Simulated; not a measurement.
Isolated molecules relaxed with PBE0-D4/def2-TZVP; ΔE leaves out vibrations. CCSD(T)/CBS is the MP2 limit (def2-TZVPP, def2-QZVPP) plus CCSD(T) − MP2 in def2-TZVPP, frozen cores. This one scheme is used for every species. DFT in def2-TZVPP. B3LYP here is the variant with VWN-RPA as its local correlation; programs differ in this. Scalar relativity is left out up to krypton.

`B[S][ZnH]` + CH₃NH₂ → `C[NH][ZnH]` + `BS`  (ligand exchange at a Zn–S bond)

Task: Is it downhill or uphill in electronic energy at CCSD(T)/CBS, and by how much? (Best estimate.)

Result: Computed: Uphill: ΔE = +82.0 kJ/mol.

Task: What do these levels give: LDA (SPW92), B3LYP-D4, r2SCANh-D4, CAM-B3LYP-D4, B2PLYP, PBE0, RPA@PBE/def2-TZVPP, CCSD/def2-SVP, CCSD(T)/def2-SVP, SCS-MP2/def2-TZVPP, CCSD/def2-TZVPP, SCS-MP2/def2-QZVPP? (An estimate is asked.)

Result: The calculation gave: LDA (SPW92) 71.5, B3LYP-D4 75.3, r2SCANh-D4 82.9, CAM-B3LYP-D4 71.9, B2PLYP 75.2, PBE0 84.4, RPA@PBE/def2-TZVPP 71.3, CCSD/def2-SVP 82.8, CCSD(T)/def2-SVP 83.0, SCS-MP2/def2-TZVPP 75.2, CCSD/def2-TZVPP 77.9, SCS-MP2/def2-QZVPP 77.5 kJ/mol.

Task: What do rigid-rotor, harmonic-oscillator terms from PBE0-D4/def2-TZVP frequencies (298.15 K, 1 bar) make of the CCSD(T)/CBS value? (Estimate.)

Result: The calculation gave: ΔZPE = -8.5 kJ/mol, ΔH = +73.6 kJ/mol, ΔS = 3 J/(mol·K), ΔG = +72.6 kJ/mol.

Largest T1 diagnostic among the species: 0.017.

Leaving LDA and LC-ωPBE aside and taking each functional with its dispersion term where it has one, the values, not all of them listed here, spread over 17.6 kJ/mol, from BLYP-D4 to r2SCAN0-D4. LDA lies −5.6 kJ/mol from PBE without D4. From BLYP to BHLYP (50 % exact exchange), in def2-TZVPP and without D4, ΔE moves by +13.3 kJ/mol.

Wall-clock times of runs on species here (5 to 8 atoms): CCSD(T)/def2-SVP single point (2 runs), 0.3 to 0.6 s each; PBE0-D4/def2-TZVPP single point (4 runs), 0.55 to 2.5 s each; B3LYP-D4/def2-TZVPP single point (4 runs), 0.75 to 3.7 s each; r2SCANh-D4/def2-TZVPP single point (4 runs), 0.95 to 4.4 s each; PBE0-D4/def2-TZVP relaxation (4 runs), 4.1 to 28 s each; PBE0-D4/def2-TZVP vibrational analysis (4 runs), 8 to 59 s each. They ran on 2 threads of AMD EPYC 7R13 or Intel Xeon Platinum 8581C (where recorded). Some hosts were shared with other jobs. The program was a development build.
